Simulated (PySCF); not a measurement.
Several orderings of computed values.

All species are isolated and taken at one optimised geometry, non-relativistic unless stated; the electronic structure was computed with PySCF and density fitting.

Dipoles, sizes and rotational constants follow the conformer. The torsions of the flexible species, by atom-mapped SMILES:
- `[CH3:1][C:2]([CH3:3])([CH:4][SH:5])[CH2:6][OH:7]`: C1–C2–C4–S5 -166°, C1–C2–C6–O7 60°, H–S5–C4–C2 -178°, H–O7–C6–C2 59°
- `[CH2:1]/[CH:2]=[CH:3]/[S:4]([CH3:5])(=[O:6])=[O:7]`: C2–C3–S4–C5 -103°
- `[CH2:1][O:2][C:3]([CH3:4])([CH3:5])[S:6][CH3:7]`: C1–O2–C3–C4 55°, O2–C3–S6–C7 -55°
- `[CH2:1]=[N:2][C:3]1=[C:4][CH2:5][Si@:6]1([NH2:7])[PH2:8]`: C1–N2–C3–C4 -33°, H–N7–Si6–C5 45°, H–N7–Si6–C5 -98°, H–P8–Si6–C5 -58°, H–P8–Si6–C5 -151°
- `[CH2:1][C:2](=[CH2:3])[S:4]([CH3:5])(=[O:6])=[O:7]`: C1–C2–S4–C5 -91°

(1) Rank by isotropic g value, highest first (unrestricted B3LYP/pcH-1, mean-field spin–orbit at GFN2-xTB geometries).
A. `C1(N=C)=[C]C[Si@@]1(P)N` [radical]
B. `CC(C)([CH]S)CO` [radical]
C. `C(C)(SC)(C)O[CH2]` [radical]
D. `S(C)(=O)(=O)/C=C/[CH2]` [radical]

(2) Rank by smallest rotational constant, lowest first (GFN2-xTB).
A. `[CH2]OC(C)(C)SC` [radical]
B. `[CH2]C(=C)S(C)(=O)=O` [radical]
C. `[CH2]/C=C/C` [radical]
D. `CC(C)([CH]S)CO` [radical]

## Answers

(1) B (2.00458), C (2.00407), D (2.00241), A (2.00139).

(2) D (1.335 GHz), A (1.649 GHz), B (1.798 GHz), C (3.776 GHz).

Cost: 6 timed runs behind this (inputs of 11 to 18 atoms) took 14 s to 2.4 min of wall time each (median 88 s), on one thread of Arm Neoverse V1 or Arm Neoverse V2. The hosts were shared with other jobs, which can slow a run.
